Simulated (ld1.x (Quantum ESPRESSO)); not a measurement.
**polonium: excitation energies, all-electron against TM**

```
Element                 : polonium (Po)
Generator               : ld1.x (Quantum ESPRESSO) 7.5
Type                    : norm-conserving Troullier–Martins (Kleinman–Bylander form)
Functional              : revPBE
Relativity              : scalar-relativistic
Frozen core             : [Xe] 4f14 5d10
Valence charge          : 6
Reference configuration : 6s2 6p4
Partial waves           : 6s (bound): rc 1.90 bohr; 6p (bound): rc 2.15 bohr
Local potential         : all-electron potential smoothed inside 1.60 bohr (lloc = -1)
Core correction         : none
```

Energies are relative to the spin-unpolarised reference configuration 6s2 6p4; without spin polarisation the order of configurations can differ from experiment. Not all tests gave a result: 2 of 7 tests not solved or not reliable. Left out of the table: 6s2 6p2 (solver errors, printed error -14.2 eV); 6s2 6p1 (solver errors, printed error -895 meV).

Q: Give the all-electron excitation energy and the error of the potential for: 6s2 6p3; 6s2 6p0; 6s1 6p5; 6s2 6p3.5; 6s2 6p4.3.

A:

| valence configuration | charge | ΔE all-electron (eV) | error AE − PS (meV) |
| --- | --- | --- | --- |
| 6s2 6p3 | +1 | 9.150 | -19 |
| 6s2 6p0 | +4 | 85.916 | -170 |
| 6s1 6p5 | 0 | 11.439 | -2.9 |
| 6s2 6p3.5 | +0.5 | 3.657 | -4.8 |
| 6s2 6p4.3 | -0.3 | -1.369 | -0.1 |

Levels in the configuration 6s2 6p4.3:

```tsv
level	all-electron (eV)	pseudo (eV)
6s	-14.665	-14.656
6p	-3.581	-3.577
```

Note: ghost states, extra bound levels that the all-electron valence spectrum of the same l lacks: s at -106.5 eV, d at -20.0 eV, p at -15.4 eV. A true bound ghost makes a file unfit for plane-wave use.

Time and hardware: the run behind this needed 1.9 s of wall time on one thread (processor not recorded).
